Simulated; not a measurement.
Valence configurations of Sg2+ (all share [Rn]). All-electron calculation, scalar-relativistic Kohn-Sham, PBEsol, spin-unpolarised, spherical densities, finite nucleus; Fermi nuclear charge, rms radius 5.97 fm (estimated from 0.836 A^(1/3) + 0.57 fm). Program: a radial shooting solver on a logarithmic mesh with Libxc functionals. Energies are relative to 5f14 6d3 7s1; eigenvalues in eV.

[
 {"valence": "5f14 6d2 7s2", "E (eV)": "-1.394", "e(5f)": "-49.898", "e(6d)": "-21.461", "e(7p)": "-", "e(7s)": "-22.664"},
 {"valence": "5f14 6d2.5 7s1.5", "E (eV)": "-0.746", "e(5f)": "-48.895", "e(6d)": "-20.834", "e(7p)": "-", "e(7s)": "-22.235"},
 {"valence": "5f14 6d3 7s1", "E (eV)": "0.000", "e(5f)": "-47.914", "e(6d)": "-20.216", "e(7p)": "-", "e(7s)": "-21.808"},
 {"valence": "5f14 6d3.5 7s0.5", "E (eV)": "0.838", "e(5f)": "-46.957", "e(6d)": "-19.610", "e(7p)": "-", "e(7s)": "-21.384"},
 {"valence": "5f14 6d2 7s1 7p1", "E (eV)": "7.684", "e(5f)": "-51.815", "e(6d)": "-22.951", "e(7p)": "-14.637", "e(7s)": "-23.815"},
 {"valence": "5f14 6d3 7p1", "E (eV)": "8.744", "e(5f)": "-49.820", "e(6d)": "-21.707", "e(7p)": "-14.139", "e(7s)": "-"},
 {"valence": "5f14 6d1 7s1 7p2", "E (eV)": "16.671", "e(5f)": "-55.755", "e(6d)": "-25.639", "e(7p)": "-15.966", "e(7s)": "-25.703"},
 {"valence": "5f13 6d3 7s1 7p1", "E (eV)": "38.833", "e(5f)": "-57.776", "e(6d)": "-24.480", "e(7p)": "-14.959", "e(7s)": "-24.555"},
 {"valence": "5f12 6d3 7s1 7p2", "E (eV)": "85.924", "e(5f)": "-67.852", "e(6d)": "-28.809", "e(7p)": "-16.587", "e(7s)": "-27.171"},
 {"valence": "5f12 6d2 7s1 7p3", "E (eV)": "98.925", "e(5f)": "-71.938", "e(6d)": "-31.604", "e(7p)": "-17.816", "e(7s)": "-29.025"}
]

NIST lists [Rn] 5f14 6d3 7s1 as the ground configuration; this level of theory puts 5f14 6d2 7s2 lower, by 1.394 eV. The energies are those of spherical spin-averaged densities, not of single terms.

Timing: 10 timed runs behind this took 0.1 to 0.11 s of wall time each (median 0.11 s), on one thread (processor not recorded).
